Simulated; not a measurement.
A set of 12 reactions (group exchange), with CCSD(T)/CBS values in kJ/mol:

```json
{"reaction": "`[AlH2][SiH2][SiH3]` + `C[O][AlH2]` → `[AlH2][O]C[SiH2][SiH3]` + `[AlH3]`", "ΔE": "34.3"}
{"reaction": "`[SiH3]O[SiH](S)Cl` + `CC` → `CC[SiH](Cl)O[SiH3]` + H₂S", "ΔE": "57.3"}
{"reaction": "`[CH3][Ge]([CH3])([CH3])[Cl]` + `CC(C)C` → `CCC(C)C` + `[CH3][GeH]([CH3])[Cl]`", "ΔE": "42.8"}
{"reaction": "`C[Si](C)(Cl)C#N` + CH₄ → `C[Si](C)(C)Cl` + `C#N`", "ΔE": "44.6"}
{"reaction": "`[SiH3][Al]1[CH2][SiH2]1` + `CC(C)F` → `[F][Al]1[CH2][SiH2]1` + `CC(C)[SiH3]`", "ΔE": "-210.4"}
{"reaction": "`[SiH3]O[SiH](S)Cl` + `CNCN` → `CN[SiH](S)Cl` + `NCO[SiH3]`", "ΔE": "64.0"}
{"reaction": "`N#C[SiH2]P` + CH₄ → `C[SiH2]C#N` + PH₃", "ΔE": "19.9"}
{"reaction": "`C=C[O][GaH2]` + `CC(C)(C)CO` → `C[C](C)([GaH2])CO` + `C=COC`", "ΔE": "113.0"}
{"reaction": "`CCC[SiH2]Cl` + `FC[SiH3]` → `FC([SiH3])[SiH2]Cl` + `CCC`", "ΔE": "11.0"}
{"reaction": "`C=C(F)[SeH]` + `[OH][Hf]([F])([Cl])[Cl]` → `[OH][Hf]([F])([Cl])[SeH]` + `C=C(F)Cl`", "ΔE": "75.4"}
{"reaction": "`FC[SiH2]F` + BH₃ → `B[SiH2]F` + `CF`", "ΔE": "-0.2"}
{"reaction": "`C#CBN` + `N=C(O)[SiH2][SeH]` → `C#CB[SiH2][SeH]` + `N=C(N)O`", "ΔE": "145.7"}
```

Isolated molecules relaxed with PBE0-D4/def2-TZVP; ΔE leaves out vibrations. CBS: MP2 limit from def2 TZ/QZ plus the TZ coupled-cluster correction, frozen cores. This one scheme is used for every species. Functionals use def2-TZVPP. B3LYP here is the variant with VWN-RPA as its local correlation; programs differ in this. def2 core potentials past Kr. For Ga, Ge, Hf, Se outer-core shells are correlated without core-valence functions, which leaves a few kJ/mol of doubt a bond. Scalar relativity is left out up to krypton. Each species was taken in one conformer, which may not be the lowest. Close contacts that the SMILES don't draw, and that count in the energies: O···Ga 2.22 Å in `C[C](C)([GaH2])CO`; Se···B 2.28 Å in `C#CB[SiH2][SeH]`.

**Question.** Give the mean, mean absolute and largest difference (level minus CCSD(T)/CBS, kJ/mol) for: r2SCAN-D4, PBE0-D4, ωB97X-V, ωB97M-V, B2PLYP, r2SCAN, B3LYP, MP2/def2-TZVPP, CCSD/def2-TZVPP, CCSD(T)/def2-TZVPP, HF/def2-QZVPP, MP2/def2-QZVPP, SCS-MP2/def2-QZVPP, HF/CBS(def2). (Estimate.)

**Answer.** The calculation gave: 
| level | mean | mean absolute | largest |
| --- | --- | --- | --- |
| r2SCAN-D4 | 0.0 | 5.3 | -20.3 |
| PBE0-D4 | -0.9 | 7.5 | -26.6 |
| ωB97X-V | 0.0 | 2.9 | 13.2 |
| ωB97M-V | -1.0 | 2.5 | -7.1 |
| B2PLYP | 1.6 | 2.5 | 5.4 |
| r2SCAN | 0.2 | 5.6 | -19.9 |
| B3LYP | 2.2 | 4.3 | 16.2 |
| MP2/def2-TZVPP | -0.7 | 4.3 | -16.3 |
| CCSD/def2-TZVPP | 0.8 | 2.1 | -4.4 |
| CCSD(T)/def2-TZVPP | 0.2 | 1.4 | 4.4 |
| HF/def2-QZVPP | 6.5 | 9.4 | 36.6 |
| MP2/def2-QZVPP | -0.7 | 4.5 | -19.7 |
| SCS-MP2/def2-QZVPP | 0.6 | 4.1 | -12.6 |
| HF/CBS(def2) | 6.5 | 9.5 | 36.8 |

The largest T1 diagnostic in the set is 0.015, for `C=C[O][GaH2]` (customary mark 0.02).

CCSD(T)/CBS is a level of theory with its own doubt, and the functionals carry their triple-zeta basis error, so these figures describe this set and don't rank the functionals.

Wall times of runs on species here (3 to 18 atoms): PBE0-D4/def2-TZVPP single point (46 runs), 0.25 to 21 s each on 2 to 4 threads, plus one NVIDIA H100 GPU for 5 of the runs; B97M-V/def2-TZVPP single point (39 runs), 0.55 to 17 s each on 2 to 4 threads, plus one NVIDIA H100 GPU for 5 of the runs; CCSD(T)/def2-QZVPP single point (9 runs), 3.6 s to 4.8 min each on 2 threads, plus one NVIDIA H100 GPU for one of the runs; wB97M-V/def2-TZVPP single point (46 runs), 0.7 to 23 s each on 2 to 4 threads, plus one NVIDIA H100 GPU for 5 of the runs; MP2/def2-QZVPP single point (37 runs), 4.6 to 41 s each on 2 to 4 threads, plus one NVIDIA H100 GPU for 6 of the runs; PBE0-D4/def2-TZVP vibrational analysis (36 runs), 1.7 s to 5.3 min each on 2 to 4 threads, plus one NVIDIA H100 GPU for 2 of the runs. They ran on various AMD EPYC, Arm Neoverse and Intel Xeon processors (where recorded). Some hosts and some GPUs were shared, and the program was a development build.
